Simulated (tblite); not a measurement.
Compound: C8H14BN.
Bonds: C1–C2, C2–C3, C2–B4, B4–N5, N5–C6, C6–C7 (double), C7–C8, C8–C9 (double), C9–C10, N5–C10. Hydrogens: H11, H12, H13 on C1; H14 on C2; H15, H16, H17 on C3; H18 on B4; H19 on C6; H20 on C7; H21 on C8; H22 on C9; H23, H24 on C10.

Computed with GFN2-xTB (tblite), gas phase: L-BFGS steps from a force-field or distance-geometry start until the largest atomic force falls under 0.01 eV/Å.

Step 11: E = -773.3454 eV
```
atom  x, y, z in Å  |  force x, y, z in eV/Å
C1      2.1569   -0.9424    1.1714   -0.035   0.017  -0.038
C2      1.7706   -0.4251   -0.2265   -0.035  -0.001  -0.017
C3      3.0475    0.0209   -0.9547   -0.058  -0.013   0.015
B4      0.6963    0.7535   -0.0558   -0.031  -0.042   0.018
N5     -0.6930    0.5521   -0.0472    0.025  -0.017  -0.042
C6     -1.5660    1.5996    0.1984   -0.036   0.000   0.016
C7     -2.8997    1.4929    0.2829    0.018  -0.038   0.002
C8     -3.5403    0.2076    0.1047    0.079  -0.031  -0.021
C9     -2.7826   -0.8514   -0.1673    0.047  -0.002   0.009
C10    -1.2841   -0.7672   -0.3049   -0.065  -0.062   0.005
H11     1.2797   -1.2884    1.7154    0.011  -0.009   0.004
H12     2.8633   -1.7685    1.0942   -0.014   0.015   0.002
H13     2.6222   -0.1472    1.7502   -0.009  -0.008  -0.003
H14     1.3730   -1.2804   -0.7866   -0.040   0.042   0.014
H15     2.8207    0.3678   -1.9610   -0.031   0.001   0.021
H16     3.7498   -0.8092   -1.0323   -0.006   0.015   0.004
H17     3.5387    0.8308   -0.4193   -0.048  -0.005   0.009
H18     1.0755    1.8447    0.1367    0.033   0.056   0.002
H19    -1.0755    2.5494    0.3410    0.004   0.049   0.009
H20    -3.5077    2.3575    0.4960    0.051  -0.013  -0.028
H21    -4.6160    0.1379    0.1975    0.114  -0.003  -0.008
H22    -3.1906   -1.8428   -0.3129    0.005   0.080   0.015
H23    -0.8336   -1.4908    0.3895   -0.003  -0.018  -0.075
H24    -1.0167   -1.0817   -1.3279    0.022  -0.014   0.087
```

Step 12: E = -773.3473 eV
```
atom  x, y, z in Å  |  force x, y, z in eV/Å
C1      2.1551   -0.9416    1.1685   -0.023  -0.002   0.023
C2      1.7671   -0.4240   -0.2272   -0.012  -0.021  -0.003
C3      3.0434    0.0200   -0.9533   -0.017   0.012  -0.013
B4      0.6957    0.7542   -0.0575   -0.037  -0.018   0.040
N5     -0.6924    0.5513   -0.0474   -0.003  -0.014  -0.024
C6     -1.5641    1.5999    0.2000   -0.014  -0.006  -0.007
C7     -2.8976    1.4942    0.2826    0.021  -0.054   0.005
C8     -3.5354    0.2071    0.1041    0.035  -0.015  -0.013
C9     -2.7802   -0.8535   -0.1676    0.035   0.012   0.015
C10    -1.2829   -0.7687   -0.3041   -0.045  -0.045   0.000
H11     1.2816   -1.2891    1.7160   -0.030  -0.013   0.006
H12     2.8616   -1.7677    1.0940   -0.003   0.014  -0.021
H13     2.6199   -0.1475    1.7484    0.004   0.013   0.000
H14     1.3695   -1.2785   -0.7856   -0.060   0.010  -0.015
H15     2.8177    0.3682   -1.9587   -0.032   0.001  -0.007
H16     3.7473   -0.8089   -1.0310   -0.012   0.013   0.006
H17     3.5329    0.8306   -0.4180   -0.033   0.002   0.020
H18     1.0717    1.8463    0.1373    0.046   0.050  -0.005
H19    -1.0716    2.5491    0.3401   -0.002   0.047   0.015
H20    -3.5046    2.3601    0.4949    0.046  -0.036  -0.030
H21    -4.6106    0.1386    0.1975    0.090  -0.010  -0.009
H22    -3.1883   -1.8454   -0.3133    0.005   0.103   0.020
H23    -0.8329   -1.4935    0.3883    0.011  -0.016  -0.053
H24    -1.0146   -1.0813   -1.3261    0.028  -0.029   0.051
```

Step 13: E = -773.3487 eV
```
atom  x, y, z in Å  |  force x, y, z in eV/Å
C1      2.1534   -0.9411    1.1668   -0.011  -0.015   0.057
C2      1.7643   -0.4236   -0.2277   -0.002  -0.026   0.011
C3      3.0402    0.0195   -0.9525    0.008   0.025  -0.025
B4      0.6948    0.7546   -0.0579   -0.028   0.013   0.047
N5     -0.6924    0.5505   -0.0480   -0.010  -0.004  -0.003
C6     -1.5628    1.6001    0.2010    0.024   0.001  -0.023
C7     -2.8956    1.4942    0.2825    0.017  -0.040   0.006
C8     -3.5311    0.2066    0.1034    0.006   0.008  -0.001
C9     -2.7777   -0.8548   -0.1676    0.021   0.020   0.016
C10    -1.2826   -0.7703   -0.3035    0.003  -0.012  -0.003
H11     1.2825   -1.2899    1.7165   -0.053  -0.014   0.008
H12     2.8603   -1.7669    1.0934    0.003   0.011  -0.033
H13     2.6183   -0.1476    1.7470    0.008   0.024   0.000
H14     1.3659   -1.2770   -0.7851   -0.067  -0.013  -0.032
H15     2.8148    0.3686   -1.9572   -0.032   0.003  -0.025
H16     3.7453   -0.8083   -1.0300   -0.016   0.011   0.006
H17     3.5280    0.8304   -0.4168   -0.023   0.009   0.024
H18     1.0698    1.8481    0.1376    0.043   0.023  -0.011
H19    -1.0690    2.5497    0.3398   -0.014   0.022   0.015
H20    -3.5015    2.3611    0.4936    0.032  -0.044  -0.027
H21    -4.6051    0.1389    0.1972    0.044  -0.016  -0.008
H22    -3.1867   -1.8455   -0.3132   -0.007   0.080   0.018
H23    -0.8322   -1.4958    0.3865    0.024  -0.022  -0.022
H24    -1.0126   -1.0818   -1.3239    0.029  -0.041   0.004
```

Step 14: E = -773.3498 eV
```
atom  x, y, z in Å  |  force x, y, z in eV/Å
C1      2.1519   -0.9409    1.1664   -0.005  -0.019   0.058
C2      1.7620   -0.4237   -0.2278   -0.004  -0.019   0.020
C3      3.0376    0.0195   -0.9522    0.009   0.024  -0.022
B4      0.6938    0.7551   -0.0572    0.004   0.030   0.044
N5     -0.6925    0.5497   -0.0486   -0.005   0.007   0.016
C6     -1.5614    1.6004    0.2013    0.041   0.002  -0.030
C7     -2.8936    1.4935    0.2825    0.024  -0.011   0.004
C8     -3.5274    0.2063    0.1028   -0.012   0.024   0.009
C9     -2.7753   -0.8554   -0.1672    0.014   0.021   0.012
C10    -1.2823   -0.7719   -0.3031    0.052   0.017  -0.006
H11     1.2820   -1.2908    1.7171   -0.057  -0.012   0.008
H12     2.8594   -1.7660    1.0924    0.006   0.007  -0.033
H13     2.6172   -0.1471    1.7460    0.004   0.023   0.001
H14     1.3616   -1.2760   -0.7854   -0.060  -0.018  -0.032
H15     2.8119    0.3689   -1.9565   -0.028   0.004  -0.031
H16     3.7434   -0.8076   -1.0292   -0.015   0.011   0.002
H17     3.5237    0.8305   -0.4153   -0.016   0.012   0.021
H18     1.0692    1.8500    0.1376    0.033  -0.008  -0.015
H19    -1.0673    2.5505    0.3398   -0.022  -0.002   0.012
H20    -3.4983    2.3610    0.4920    0.011  -0.037  -0.020
H21    -4.6000    0.1388    0.1969   -0.007  -0.021  -0.006
H22    -3.1857   -1.8440   -0.3128   -0.023   0.036   0.013
H23    -0.8311   -1.4982    0.3845    0.032  -0.025   0.007
H24    -1.0104   -1.0829   -1.3221    0.027  -0.047  -0.033
```

**Question.** Estimate the geometry and energy of step 15. (The exact step hangs on the optimiser's Hessian estimate; all steps are aligned on step 14, rigid shifts and turns removed.)

**Answer.** E = -773.3508 eV, largest force 0.082 eV/Å
```
atom  x, y, z in Å  |  force x, y, z in eV/Å
C1      2.1503   -0.9411    1.1671   -0.006  -0.015   0.032
C2      1.7599   -0.4242   -0.2276   -0.011  -0.008   0.020
C3      3.0353    0.0200   -0.9523   -0.006   0.014  -0.008
B4      0.6930    0.7560   -0.0560    0.035   0.027   0.033
N5     -0.6926    0.5491   -0.0488    0.019   0.011   0.024
C6     -1.5597    1.6006    0.2011    0.042   0.002  -0.027
C7     -2.8914    1.4928    0.2826    0.019   0.016   0.000
C8     -3.5242    0.2063    0.1024   -0.017   0.026   0.015
C9     -2.7729   -0.8554   -0.1667    0.011   0.018   0.005
C10    -1.2812   -0.7732   -0.3030    0.076   0.029  -0.007
H11     1.2805   -1.2918    1.7178   -0.043  -0.006   0.006
H12     2.8587   -1.7652    1.0908    0.004   0.002  -0.022
H13     2.6164   -0.1463    1.7452   -0.005   0.011   0.001
H14     1.3567   -1.2754   -0.7862   -0.040  -0.007  -0.017
H15     2.8088    0.3693   -1.9566   -0.021   0.003  -0.024
H16     3.7416   -0.8069   -1.0284   -0.012   0.013  -0.004
H17     3.5196    0.8309   -0.4135   -0.013   0.011   0.010
H18     1.0694    1.8517    0.1373    0.023  -0.029  -0.015
H19    -1.0662    2.5515    0.3401   -0.022  -0.019   0.007
H20    -3.4953    2.3603    0.4902   -0.010  -0.018  -0.010
H21    -4.5957    0.1383    0.1965   -0.046  -0.020  -0.003
H22    -3.1853   -1.8419   -0.3122   -0.032  -0.004   0.007
H23    -0.8296   -1.5007    0.3830    0.034  -0.017   0.024
H24    -1.0079   -1.0849   -1.3211    0.021  -0.041  -0.048
```

The energy changes by -0.0010 eV. The first-order estimate −F·Δx gives -0.0014 eV and the mean of the old and new forces, exact on a quadratic surface, -0.0010 eV. The step makes an angle of 60° with the force vector and moves no atom by more than 0.005 Å.

The cost below is that of the whole relaxation. Time: 0.84 s wall. Hardware: one thread of an Arm Neoverse N1, no GPU, shared host with 64 logical CPUs at a one-minute load of 61.
